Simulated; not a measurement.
Single points on `CCCCCCCCCCCC`.

```yaml
crystal:
  periodic: [false, false, false]
  atoms:
    - {symbol: C, position_ang: [-4.870283, -0.673175, 1.339885]}
    - {symbol: C, position_ang: [-4.987755, -0.528047, -0.178819]}
    - {symbol: C, position_ang: [-4.432664, 0.792504, -0.736824]}
    - {symbol: C, position_ang: [-2.947873, 1.064657, -0.451557]}
    - {symbol: C, position_ang: [-1.989396, 0.011919, -1.021505]}
    - {symbol: C, position_ang: [-0.500312, 0.361337, -0.891029]}
    - {symbol: C, position_ang: [0.015952, 0.429297, 0.551738]}
    - {symbol: C, position_ang: [1.505533, 0.775811, 0.683126]}
    - {symbol: C, position_ang: [2.468935, -0.278596, 0.127420]}
    - {symbol: C, position_ang: [3.945109, 0.066789, 0.340644]}
    - {symbol: C, position_ang: [4.915747, -0.981157, -0.212687]}
    - {symbol: C, position_ang: [6.387139, -0.630757, 0.010770]}
    - {symbol: H, position_ang: [-5.350205, -1.607232, 1.695997]}
    - {symbol: H, position_ang: [-3.812690, -0.700982, 1.674763]}
    - {symbol: H, position_ang: [-5.359307, 0.174170, 1.865915]}
    - {symbol: H, position_ang: [-6.056445, -0.609982, -0.473588]}
    - {symbol: H, position_ang: [-4.481200, -1.386222, -0.673062]}
    - {symbol: H, position_ang: [-5.034033, 1.634966, -0.327638]}
    - {symbol: H, position_ang: [-4.596783, 0.810979, -1.837492]}
    - {symbol: H, position_ang: [-2.793127, 1.163607, 0.644972]}
    - {symbol: H, position_ang: [-2.681554, 2.057999, -0.876929]}
    - {symbol: H, position_ang: [-2.171916, -0.970237, -0.530189]}
    - {symbol: H, position_ang: [-2.230409, -0.143223, -2.096993]}
    - {symbol: H, position_ang: [-0.306178, 1.337869, -1.392007]}
    - {symbol: H, position_ang: [0.089943, -0.389752, -1.458805]}
    - {symbol: H, position_ang: [-0.180024, -0.546184, 1.054132]}
    - {symbol: H, position_ang: [-0.573014, 1.182031, 1.118448]}
    - {symbol: H, position_ang: [1.743064, 0.942346, 1.757292]}
    - {symbol: H, position_ang: [1.700808, 1.750808, 0.180504]}
    - {symbol: H, position_ang: [2.287299, -0.426503, -0.960312]}
    - {symbol: H, position_ang: [2.248439, -1.261780, 0.603238]}
    - {symbol: H, position_ang: [4.137305, 0.207297, 1.429163]}
    - {symbol: H, position_ang: [4.163683, 1.053788, -0.127823]}
    - {symbol: H, position_ang: [4.723716, -1.116407, -1.300853]}
    - {symbol: H, position_ang: [4.690537, -1.966924, 0.252902]}
    - {symbol: H, position_ang: [7.063583, -1.407237, -0.400446]}
    - {symbol: H, position_ang: [6.617387, -0.526360, 1.092004]}
    - {symbol: H, position_ang: [6.650970, 0.332583, -0.474336]}
basis:
  gaussian: {orbitals: 6-31G}
hamiltonian: {xc: {name: B3LYP}, dispersion: d4}
scf: {omitted_lower_state_checks: [starts]}
output: {orbitals: {seedname: orbitals}}
```

The file start.molden holds the orbitals of an earlier run on this structure, at another level or in another basis.

```sh
$ dft run in.yaml --threads 4 --pin off --events-out ev --progress --plain --max-ram 6963MiB
```

It prints (some lines left out):

```
Functional definition: B3LYP
2356 factors; integrals over basis functions are off by at most 1.7e-4 eV
mean field evaluation 1: about -12846.8069 eV, gradient 8.7e1 eV
mean field evaluation 2: about -12838.4217 eV, gradient 1.0e2 eV
mean field evaluation 4: about -12866.1213 eV, gradient 2.1e0 eV
mean field evaluation 8: about -12866.7728 eV, gradient 1.8e-1 eV
mean field evaluation 16: about -12866.7730 eV, gradient 3.6e-5 eV
mean field -12866.77297927 eV, -472.8451855764 hartree, gradient 3.5e-5 eV, S^2 0.000000; 0 other end points of the search recorded, 0 dependent functions left out
reference -12866.77335564 eV, -472.8451994076 hartree; 49, 49 occupied and 111, 111 virtual orbitals, 2356 factors
Total energy: -12868.10189367 eV, -472.8940222795 hartree
Checks for a lower state left out: starts
```

It took 4.9 s on 4 threads of Arm Neoverse V1 on a shared host.

The first input with `gaussian: {orbitals: def2-TZVP, initial_orbitals: start.molden}`, `hamiltonian: {xc: pbe0, dispersion: d4}`, `output: {forces: true, orbitals: {seedname: orbitals}}` (abridged; 47 s):

```
Functional definition: PBE0
mean field -12857.97833933 eV, -472.5219885197 hartree, gradient 1.7e-5 eV, S^2 0.000000
Total energy: -12858.70377888 eV, -472.5486479312 hartree
Atom 0 force     0.046819     0.014895     0.285983 eV/Å
Atom 1 force    -0.087219    -0.227894    -0.209425 eV/Å
Atom 2 force    -0.147849     0.169954    -0.140765 eV/Å
Atom 3 force     0.136853     0.227147     0.205068 eV/Å
Atom 4 force    -0.129546    -0.279622    -0.095015 eV/Å
Atom 5 force     0.208428     0.089573    -0.237561 eV/Å
Atom 6 force    -0.208214    -0.088880     0.234550 eV/Å
Atom 7 force     0.144048     0.274493     0.094663 eV/Å
Atom 8 force    -0.103435    -0.309405    -0.181138 eV/Å
Atom 9 force     0.109879     0.306380     0.174512 eV/Å
Atom 10 force    -0.180716    -0.278565    -0.155978 eV/Å
Atom 11 force     0.246654     0.114158     0.067896 eV/Å
Atom 12 force     0.221011     0.441469    -0.200663 eV/Å
Atom 13 force    -0.498646     0.019845    -0.190034 eV/Å
Atom 14 force     0.225324    -0.392726    -0.272916 eV/Å
Atom 15 force     0.499255     0.063647     0.156186 eV/Å
Atom 16 force    -0.215921     0.422376     0.251096 eV/Å
Atom 17 force     0.292717    -0.400077    -0.167865 eV/Å
Atom 18 force     0.088895    -0.031410     0.514329 eV/Å
Atom 19 force    -0.085689    -0.073813    -0.523751 eV/Å
Atom 20 force    -0.133790    -0.464909     0.171686 eV/Å
Atom 21 force     0.087504     0.468521    -0.210097 eV/Å
Atom 22 force     0.121769     0.093787     0.490663 eV/Å
Atom 23 force    -0.106579    -0.439474     0.247104 eV/Å
Atom 24 force    -0.292603     0.337520     0.283788 eV/Å
Atom 25 force     0.104834     0.439000    -0.247042 eV/Å
Atom 26 force     0.290102    -0.336527    -0.282050 eV/Å
Atom 27 force    -0.122387    -0.100828    -0.493663 eV/Å
Atom 28 force    -0.098549    -0.461703     0.212130 eV/Å
Atom 29 force     0.090904     0.095426     0.510950 eV/Å
Atom 30 force     0.107320     0.462091    -0.196210 eV/Å
Atom 31 force    -0.093918    -0.090386    -0.501673 eV/Å
Atom 32 force    -0.105884    -0.468636     0.193128 eV/Å
Atom 33 force     0.103755     0.089856     0.510642 eV/Å
Atom 34 force     0.118761     0.475435    -0.195620 eV/Å
Atom 35 force    -0.350455     0.357172     0.187931 eV/Å
Atom 36 force    -0.133745    -0.058997    -0.510084 eV/Å
Atom 37 force    -0.149687    -0.458896     0.219245 eV/Å
Dipole moment:    -0.015163    -0.005440    -0.015438 e Å
Checks for a lower state left out: starts
```

First input, but with `gaussian: {orbitals: def2-SVP, initial_orbitals: start.molden}`, `hamiltonian: {xc: pbe}`, `correlation: {method: rpa}` and without the key `output` (abridged; 20 s):

```
Functional definition: PBE
mean field -12841.68391906 eV, -471.9231796194 hartree, gradient 2.1e-6 eV, S^2 0.000000
12 core orbitals not correlated: weight in the atoms' cores, before any rotation towards them, 1.000 or more for the frozen orbitals, at most 0.000 for the correlated occupied ones
Total energy: -12845.92190300 eV, -472.0789226566 hartree
Checks for a lower state left out: starts
```

First input, but with `gaussian: {orbitals: def2-TZVP, initial_orbitals: start.molden}`, `hamiltonian: {xc: r2scan, dispersion: d4}`, `output: {forces: true, orbitals: {seedname: orbitals}}` (abridged; 26 s):

```
Functional definition: r2SCAN
mean field -12865.70401927 eV, -472.8059020206 hartree, gradient 1.9e-5 eV, S^2 0.000000
Total energy: -12865.95240277 eV, -472.8150299462 hartree
Atom 0 force     0.058531     0.000000     0.396680 eV/Å
Atom 1 force    -0.134727    -0.317518    -0.268002 eV/Å
Atom 2 force    -0.218188     0.244773    -0.201271 eV/Å
Atom 3 force     0.173664     0.316233     0.273382 eV/Å
Atom 4 force    -0.171182    -0.373655    -0.140990 eV/Å
Atom 5 force     0.283565     0.097773    -0.328369 eV/Å
Atom 6 force    -0.282833    -0.095981     0.323835 eV/Å
Atom 7 force     0.180277     0.367050     0.146028 eV/Å
Atom 8 force    -0.139581    -0.396949    -0.237530 eV/Å
Atom 9 force     0.147391     0.392828     0.223261 eV/Å
Atom 10 force    -0.199729    -0.373004    -0.208654 eV/Å
Atom 11 force     0.360940     0.137275     0.083122 eV/Å
Atom 12 force     0.216547     0.430941    -0.195215 eV/Å
Atom 13 force    -0.479613     0.017695    -0.186319 eV/Å
Atom 14 force     0.220212    -0.374151    -0.266727 eV/Å
Atom 15 force     0.469390     0.062007     0.147705 eV/Å
Atom 16 force    -0.201934     0.397068     0.233139 eV/Å
Atom 17 force     0.271135    -0.375025    -0.150777 eV/Å
Atom 18 force     0.087312    -0.030819     0.477870 eV/Å
Atom 19 force    -0.086492    -0.071571    -0.489776 eV/Å
Atom 20 force    -0.118762    -0.430748     0.157770 eV/Å
Atom 21 force     0.084389     0.434827    -0.187214 eV/Å
Atom 22 force     0.104582     0.087101     0.452653 eV/Å
Atom 23 force    -0.098452    -0.402007     0.230036 eV/Å
Atom 24 force    -0.276733     0.312991     0.269537 eV/Å
Atom 25 force     0.095740     0.400656    -0.229519 eV/Å
Atom 26 force     0.272752    -0.311377    -0.267250 eV/Å
Atom 27 force    -0.109436    -0.096918    -0.459569 eV/Å
Atom 28 force    -0.091985    -0.428902     0.192530 eV/Å
Atom 29 force     0.092892     0.092360     0.476862 eV/Å
Atom 30 force     0.097914     0.425172    -0.179538 eV/Å
Atom 31 force    -0.086270    -0.085424    -0.463810 eV/Å
Atom 32 force    -0.098053    -0.433962     0.177178 eV/Å
Atom 33 force     0.093950     0.086866     0.477566 eV/Å
Atom 34 force     0.107790     0.446317    -0.180620 eV/Å
Atom 35 force    -0.341153     0.349783     0.184038 eV/Å
Atom 36 force    -0.134152    -0.056688    -0.495190 eV/Å
Atom 37 force    -0.149698    -0.445016     0.213148 eV/Å
Dipole moment:    -0.014623    -0.006829    -0.014938 e Å
Checks for a lower state left out: starts
```

First input, but with `gaussian: {orbitals: def2-SVP, initial_orbitals: start.molden}`, `hamiltonian: {xc: pbe0, dispersion: d4}` (abridged; 12 s):

```
Functional definition: PBE0
mean field -12844.68540465 eV, -472.0334821806 hartree, gradient 7.7e-6 eV, S^2 0.000000
Total energy: -12845.41082907 eV, -472.0601410360 hartree
Checks for a lower state left out: starts
```

Geometry: PBE-D4/def2-SVP.

B3LYP takes the VWN-RPA correlation. Correlated methods freeze 12 core orbitals.
